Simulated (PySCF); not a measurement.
Frontier orbitals and the lowest excitations

Compound: C4H6FPS.
Geometry (GFN2-xTB, Å), atoms numbered from 1 in this order:
```
atom  x, y, z in Å
F1    -1.8108   -1.9446    0.4184
C2    -0.8433   -1.0417    0.1931
C3     0.4201   -1.2272    0.5418
C4     1.3530   -0.1114    0.1898
P5     0.2199    1.3135   -0.1617
S6     0.7241    2.6567   -1.4451
C7    -1.2399    0.2246   -0.4977
H8     0.7787   -2.1179    1.0289
H9     2.0622    0.1185    0.9886
H10    1.9308   -0.3349   -0.7148
H11   -0.0739    1.7520    1.1373
H12   -1.3462    0.0795   -1.5790
H13   -2.1790    0.6334   -0.1173
```

Method: TDDFT PBE0/def2-SVPD, vertical, gas phase, core orbitals frozen in the response (PySCF).

Frontier orbitals with the atoms that hold most of them (Löwdin shares over 4%, at most four atoms; ? is withheld):

```json
{"orbital": "HOMO-3", "ε (eV)": "-10.19", "atoms": "S6 56%, P5 20%, C4 5%, C7 4%"}
{"orbital": "HOMO-2", "ε (eV)": "-7.80", "atoms": "C3 33%, C2 28%, F1 12%, C4 9%"}
{"orbital": "HOMO-1", "ε (eV)": "-6.91", "atoms": "?"}
{"orbital": "HOMO", "ε (eV)": "-6.88", "atoms": "?"}
{"orbital": "LUMO", "ε (eV)": "-0.39", "atoms": "C2 26%, C3 25%, P5 9%, C7 8%"}
{"orbital": "LUMO+1", "ε (eV)": "0.11", "atoms": "S6 20%, H11 18%, P5 16%, C4 8%"}
{"orbital": "LUMO+2", "ε (eV)": "0.56", "atoms": "P5 17%, S6 16%, C2 11%, H11 9%"}
```

Question: Which atoms hold the HOMO, and with what shares?

Answer: S6 (bonded to P) 73%; P5 (bonded to 2 C, S and H) 16%; C4 (bonded to C, P and 2 H) 6%.

Question: Give the leading atoms of the HOMO-1.

Answer: S6 (bonded to P) 74%; P5 (bonded to 2 C, S and H) 16%; C7 (bonded to C, P and 2 H) 5%.

Question: The HOMO–LUMO gap is 6.50 eV. Where does the response calculation put the lowest singlet, and from which orbitals?

Answer: S1 is at 5.38 eV (f = 0.0009), 1.11 eV below the gap, made of HOMO→LUMO (71%), HOMO-1→LUMO (22%). 

Question: One configuration dominates each of S1 and S2. Which, and how do the shares of the two leading atoms of either orbital change from the occupied to the empty one?

Answer: 
- S1 (5.38 eV, f 0.0009), HOMO→LUMO (71%): S6 73% → at most 8%, P5 16% → 9%, C2 at most 4% → 26%, C3 at most 4% → 25%
- S2 (5.50 eV, f 0.022), HOMO-1→LUMO (70%): S6 74% → at most 8%, P5 16% → 9%, C2 at most 4% → 26%, C3 at most 4% → 25%

One conformer stands for the species.

Timing: the TDDFT PBE0/def2-SVPD run behind this (13 atoms in its input) needed 93 s of wall time on one thread (processor not recorded).
